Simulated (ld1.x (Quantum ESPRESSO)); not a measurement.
**Np (Z = 93): PAW pseudisation with PBE, scalar-relativistic reference atom.**

ld1.x (Quantum ESPRESSO) 7.5 was run on this input:

```
&input
   title='Np', zed=93., rel=1, dft='PBE', iswitch=3,
   config='[Rn] 5f4 6d1 7s0 7p0',
   nld=4, rlderiv=3.25, eminld=-7.0, emaxld=5.0, deld=0.02
 /
 &inputp
   pseudotype=3, lpaw=.true., tm=.true., lloc=-2, rcloc=2.85,
   nlcc=.true., new_core_ps=.true.,
   which_augfun='BESSEL', rmatch_augfun=1.50,
   file_pseudopw='Np.UPF', file_wfcaegen='ae.wfc', file_wfcncgen='nc.wfc', file_beta='beta', file_chi='chi', file_wfcusgen='us.wfc'
 /
8
6S  1  0   2.00   0.00  1.80  2.00  0.0
7S  2  0   0.00   0.00  1.80  2.00  0.0
6P  2  1   6.00   0.00  2.25  2.95  0.0
7P  3  1   0.00   0.00  2.25  2.95  0.0
6D  3  2   1.00   0.00  2.20  3.00  0.0
6D  3  2   0.00  -0.65  2.20  3.00  0.0
5F  4  3   4.00   0.00  1.40  1.60  0.0
5F  4  3   0.00   3.10  1.40  1.60  0.0
 &test
   configts(1)='5f4 6s2 6p6 6d1 7s0 7p0'
 /
```

Command:

```bash
ld1.x < Np.in > Np.out
```

Output (shortened: banner, matrices, multipoles, cross overlaps and the repeated all-electron block are left out):

```
Program LD1 v.7.5
     --------------------------- All-electron run ----------------------------

     Np
     scalar relativistic calculation

     atomic number is 93.00
     dft =PBE   lsd =0 sic =0 latt =0  beta=0.20 tr2=1.0E-14
     Exchange-correlation= PBE
                           (   1   4   3   4   0   0   0)
     mesh =1293 r(mesh) = 101.23054 a.u. xmin = -7.00 dx = 0.01250
     1 Ry =  13.60569312 eV, c = 137.03599908

     n l     nl                  e(Ry)          e(Ha)          e(eV)
     1 0     1S 1( 2.00)     -8764.2422     -4382.1211   -119243.5892
     2 0     2S 1( 2.00)     -1646.3229      -823.1614    -22399.3640
     2 1     2P 1( 6.00)     -1361.5711      -680.7856    -18525.1191
     3 0     3S 1( 2.00)      -417.9471      -208.9736     -5686.4605
     3 1     3P 1( 6.00)      -339.1652      -169.5826     -4614.5772
     4 0     4S 1( 2.00)      -108.0024       -54.0012     -1469.4470
     4 1     4P 1( 6.00)       -82.2963       -41.1481     -1119.6979
     3 2     3D 1(10.00)      -272.2486      -136.1243     -3704.1315
     5 0     5S 1( 2.00)       -24.9368       -12.4684      -339.2826
     5 1     5P 1( 6.00)       -16.9523        -8.4761      -230.6472
     4 2     4D 1(10.00)       -56.9085       -28.4542      -774.2794
     6 0     6S 1( 2.00)        -4.6509        -2.3254       -63.2786
     5 2     5D 1(10.00)        -8.6686        -4.3343      -117.9427
     4 3     4F 1(14.00)       -30.1421       -15.0711      -410.1048
     6 1     6P 1( 6.00)        -2.7382        -1.3691       -37.2545
     5 3     5F 1( 4.00)        -1.2866        -0.6433       -17.5056
     6 2     6D 1( 1.00)        -1.0519        -0.5260       -14.3120
     7 0     7S 1( 0.00)        -1.1149        -0.5575       -15.1690
     7 1     7P 1( 0.00)        -0.7520        -0.3760       -10.2316

     final scf error:  8.4E-15 reached in  32 iterations

     Etot =  -57533.254965 Ry,  -28766.627483 Ha, -782779.811422 eV

     Ekin =   68081.121362 Ry,   34040.560681 Ha,  926290.844716 eV
     Encl = -145928.350499 Ry,  -72964.175249 Ha,-1985456.354827 eV
     Eh   =   21275.679086 Ry,   10637.839543 Ha,  289470.360624 eV
     Exc  =    -961.704914 Ry,    -480.852457 Ha,  -13084.661934 eV

     normalization and overlap integrals

     s(1S/1S) =  1.000000  <r> =   0.0134  <r2> =    0.0003  r(max) =   0.0080
     s(2S/2S) =  1.000000  <r> =   0.0563  <r2> =    0.0038  r(max) =   0.0476
     s(2P/2P) =  1.000000  <r> =   0.0527  <r2> =    0.0034  r(max) =   0.0410
     s(3S/3S) =  1.000000  <r> =   0.1454  <r2> =    0.0242  r(max) =   0.1343
     s(3P/3P) =  1.000000  <r> =   0.1500  <r2> =    0.0261  r(max) =   0.1377
     s(4S/4S) =  1.000000  <r> =   0.3145  <r2> =    0.1116  r(max) =   0.2989
     s(4P/4P) =  1.000000  <r> =   0.3394  <r2> =    0.1307  r(max) =   0.3222
     s(3D/3D) =  1.000000  <r> =   0.1365  <r2> =    0.0218  r(max) =   0.1127
     s(5S/5S) =  1.000000  <r> =   0.6526  <r2> =    0.4757  r(max) =   0.6172
     s(5P/5P) =  1.000000  <r> =   0.7355  <r2> =    0.6068  r(max) =   0.6907
     s(4D/4D) =  1.000000  <r> =   0.3520  <r2> =    0.1425  r(max) =   0.3222
     s(6S/6S) =  1.000000  <r> =   1.4353  <r2> =    2.2998  r(max) =   1.3230
     s(5D/5D) =  1.000000  <r> =   0.8615  <r2> =    0.8426  r(max) =   0.7826
     s(4F/4F) =  1.000000  <r> =   0.3473  <r2> =    0.1411  r(max) =   0.2808
     s(6P/6P) =  1.000000  <r> =   1.7677  <r2> =    3.5083  r(max) =   1.5760
     s(5F/5F) =  1.000000  <r> =   1.3785  <r2> =    2.3352  r(max) =   1.0176
     s(6D/6D) =  1.000000  <r> =   2.7068  <r2> =    8.3998  r(max) =   2.2365
     s(7S/7S) =  1.000000  <r> =   3.4717  <r2> =   13.4137  r(max) =   3.1343
     s(7P/7P) =  1.000000  <r> =   4.4404  <r2> =   21.9169  r(max) =   4.0751

     ------------------------ End of All-electron run ------------------------

     --------------------- Generating PAW atomic setup --------------------

      Generating local potential from pseudized AE potential:
      Matching radius rcloc =   2.8500
      Enforcing V''(0)=0 (lloc=-2)

      Local pseudo, rcloc= 2.836 Estimated cut-off energy=     3.96 Ry

      Computing core charge for nlcc:

       r > 1.08 : true rho core
      Core charge pseudized with two Bessel functions
      Integrated core pseudo-charge :  28.61
      Wfc-us  6S rcutus= 1.999  Estimated cut-off energy=    13.43 Ry
      Wfc-us  7S rcutus= 1.999  Estimated cut-off energy=    25.67 Ry
      Wfc-us  6P rcutus= 2.981  Estimated cut-off energy=     9.85 Ry
      Wfc-us  7P rcutus= 2.981  Estimated cut-off energy=    18.45 Ry
      Wfc-us  6D rcutus= 2.981  Estimated cut-off energy=    12.99 Ry
      Wfc-us  6D rcutus= 2.981  Estimated cut-off energy=    14.54 Ry
      Wfc-us  5F rcutus= 1.596  Estimated cut-off energy=    61.83 Ry
      Wfc-us  5F rcutus= 1.596  Estimated cut-off energy=   104.97 Ry

     Required augmentation: BESSEL   radius:    1.500000
     Suggested rho cutoff for augmentation:  67.09 Ry

     Estimated PAW energy =-1061.019122 Ryd

     ------------------- End of pseudopotential generation -------------------

     Computing logarithmic derivative in   3.23384
     Computing logarithmic derivative in   3.23384
     Computing the partial wave expansion
     R is outside the sphere for l=    0 j= 0.00
     R is outside the sphere for l=    0 j= 0.00
     R is outside the sphere for l=    1 j= 0.00
     R is outside the sphere for l=    1 j= 0.00
     R is outside the sphere for l=    2 j= 0.00
     R is outside the sphere for l=    2 j= 0.00
     R is outside the sphere for l=    3 j= 0.00
     R is outside the sphere for l=    3 j= 0.00

     ---------------------- Testing the pseudopotential ----------------------

     Np
     scalar relativistic calculation

     atomic number is 93.00   valence charge is 15.00
     dft = SLA  PW   PBX  PBC   lsd =0 sic =0 latt =0  beta=0.20 tr2=1.0E-14
     mesh =1293 r(mesh) = 101.23054 xmin = -7.00 dx = 0.01250

     n l     nl             e AE (Ry)        e PS (Ry)    De AE-PS (Ry)
     4 3     5F   1( 4.00)       -1.28664       -1.28664       -0.00000
     1 0     6S   1( 2.00)       -4.65089       -4.65090        0.00000
     2 1     6P   1( 6.00)       -2.73816       -2.73815       -0.00000
     3 2     6D   1( 1.00)       -1.05191       -1.05191        0.00000
     2 0     7S   1( 0.00)       -1.11490       -1.11490        0.00000
     3 1     7P   1( 0.00)       -0.75201       -0.75201        0.00000

     eps = 3.7E-18  iter =  6

     Etot =  -57533.254965 Ry,  -28766.627483 Ha, -782779.811422 eV
     Etotps = -1061.019122 Ry,    -530.509561 Ha,  -14435.900577 eV

     Ekin =     248.728620 Ry,     124.364310 Ha,    3384.125277 eV
     Encl =    -439.846993 Ry,    -219.923497 Ha,   -5984.423210 eV
     Ehrt =      91.804171 Ry,      45.902085 Ha,    1249.059376 eV
     Ecxc =    -961.704920 Ry,    -480.852460 Ha,  -13084.662020 eV
     (Ecc =     -85.691983 Ry,     -42.845991 Ha,   -1165.898823 eV)

     ---------------------- End of pseudopotential test ----------------------
```

Generation and configuration tests took about 2.8 s on one core of a shared server CPU.
